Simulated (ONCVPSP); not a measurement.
## Tb: ONCV pseudisation with PBE, scalar-relativistic reference atom.

- Element: Tb
- Generator: ONCVPSP 4.0.1
- Type: optimised norm-conserving Vanderbilt (ONCV)
- Functional: PBE
- Relativity: scalar-relativistic
- Frozen core: [Kr] 4d10
- Valence charge: 19
- Reference configuration: 4f9 5s2 5p6 5d1 6s1
- Partial waves: 5s+6s: rc 1.80 bohr, ncon 4, nbas 7, qcut 7.4 1/bohr, 2 projectors; 5p: rc 2.00 bohr, ncon 4, nbas 9, qcut 5.7 1/bohr, 2 projectors, debl 3.2 Ha; 5d: rc 3.65 bohr, ncon 4, nbas 9, qcut 3.9 1/bohr, 1 projector; 4f: rc 0.90 bohr, ncon 4, nbas 9, qcut 19.9 1/bohr, 2 projectors, debl 2.3 Ha
- Local potential: polynomial inside 0.80 bohr (lpopt 5, dvloc0 0 Ha)
- Core correction: Teter function, fcfact 2.5, rcfact 1.45

All-electron outer shells of the reference configuration (PBE, scalar-relativistic, ld1.x):

```tsv
shell	level (eV)	outermost node (bohr)	outermost maximum (bohr)
4d	-146.16	0.26	0.55
5s	-46.62	0.64	1.18
5p	-24.03	0.69	1.35
6s	-3.47	1.61	3.58
4f	-2.25	–	0.56
5d	-0.94	0.78	2.20
```

**Question.** Does the generator finish with these settings?

**Answer.** No. ONCVPSP 4.0.1 stopped with "sratom123: lschfb convergence ERROR n,l,iter= 4 3 4": the all-electron bound-state solver failed for one shell.

Cost: the ONCVPSP run behind this lasted 0.05 s of wall time on one thread (processor not recorded).
